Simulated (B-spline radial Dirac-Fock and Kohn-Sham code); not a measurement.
## The L2-M23M23 Auger spectrum of Fm⁴⁶⁺

System: the Fm⁴⁶⁺ ion, [Kr] 4d10 4f8.

Level of theory: Dirac-Fock energy differences between relaxed states, corrected for Breit and QED terms; a B-spline atomic structure program. The two-hole levels come from diagonalising the Coulomb interaction among the jj configurations; intensities are independent-particle Coulomb rates. Kinetic energies are from the vacuum level. The model has no electron correlation. Open outer shells are spectators and are not coupled to the holes.

```
kinetic energy (eV)  J  leading jj holes (weight)  leading LS term (weight)  intensity (%)
            10987.0  0                M2M2 (1.00)                ³P0 (0.66)           30.3
            12389.8  2                M2M3 (1.00)                ¹D2 (0.67)           47.0
            12403.3  1                M2M3 (1.00)                ³P1 (1.00)           21.8
            13763.1  0                M3M3 (1.00)                ¹S0 (0.66)            0.5
            13790.6  2                M3M3 (1.00)                ³P2 (0.67)            0.4
```

The strongest line, by its leading LS label ¹D2, lies at 12389.8 eV. The mean weight of the leading component is 1.00 in jj and 0.73 in LS coupling, so jj labels describe these levels better.

Values without a named source are computed, but for edge energies of neutral atoms, which are taken from tables.
